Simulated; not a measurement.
Ra2.75+, 85.25 electrons, occupied as [Ar] 3d10 4s2 4p(up 3, down 2.25) 4d10 4f14 5s2 5p6 5d10 6s2 6p6 (fractional occupations, a model configuration).

All-electron calculation, scalar-relativistic Kohn-Sham, r2SCAN, spin-polarised, spherical densities, finite nucleus; meta-GGA in the generalised Kohn-Sham scheme; Fermi nuclear charge, rms radius 5.7211 fm. Program: a radial shooting solver on a logarithmic mesh with Libxc functionals.

Energy parts (eV):
total: -678649.40
kinetic: 783842.74
electron-nucleus: -1703179.72
Hartree: 252506.08
exchange-correlation: -11818.50

Orbitals (lengths in bohr, moments of r in powers of bohr; r(max) is where P^2 peaks; r(90%) holds 90 % of the orbital's charge):
orbital,occ.,eigenvalue (eV),r(90%),<1/r>,r(max),<r^2>
1s up,1,-104295.3,0.0269,113.5,0.008783,0.0002964
1s down,1,-104294.1,0.0269,113.5,0.008783,0.0002964
2s up,1,-19241.34,0.0954,26.74,0.05164,0.004451
2s down,1,-19241.08,0.0954,26.74,0.05164,0.004451
2p up,3,-16224.95,0.0922,22.83,0.04363,0.003896
2p down,3,-16224.24,0.0922,22.83,0.04363,0.003896
3s up,1,-4820.386,0.232,9.901,0.1458,0.02848
3s down,1,-4819.945,0.232,9.899,0.1458,0.02848
3p up,3,-3969.554,0.241,8.784,0.1474,0.03009
3p down,3,-3969.005,0.241,8.784,0.1474,0.03009
3d up,5,-3177.251,0.226,8.181,0.1205,0.02502
3d down,5,-3176.639,0.226,8.181,0.1205,0.02502
4s up,1,-1221.935,0.490,4.302,0.3256,0.1327
4s down,1,-1219.772,0.490,4.302,0.3256,0.1328
4p up,3,-941.6432,0.530,3.831,0.3455,0.1531
4p down,2.25,-939.5260,0.530,3.831,0.3455,0.1532
4d up,5,-640.5042,0.566,3.460,0.3493,0.1682
4d down,5,-638.6145,0.566,3.459,0.3493,0.1684
4f up,7,-315.9876,0.598,3.108,0.3075,0.1735
4f down,7,-314.4982,0.598,3.107,0.3073,0.1737
5s up,1,-277.4382,1.03,1.904,0.6852,0.5900
5s down,1,-277.1062,1.03,1.902,0.6857,0.5909
5p up,3,-192.5479,1.16,1.654,0.7583,0.7469
5p down,3,-192.3443,1.16,1.653,0.7587,0.7478
5d up,5,-98.1174,1.42,1.355,0.8663,1.077
5d down,5,-98.0067,1.42,1.354,0.8668,1.078
6s up,1,-58.6221,2.32,0.8022,1.492,2.965
6s down,1,-58.5446,2.32,0.8013,1.493,2.970
6p up,3,-38.3225,2.80,0.6545,1.767,4.291
6p down,3,-38.2862,2.80,0.6538,1.768,4.297

The highest occupied level is 6p down at -38.286 eV. Summed over all electrons, <r^2> = 53.84 bohr^2, which gives a Langevin (diamagnetic) susceptibility term of -42.6 x 10^-6 cm^3/mol. Spin moment in Bohr magnetons: 0.75.

Run time: the calculation behind this took 0.19 s (wall time) on one thread (processor not recorded).
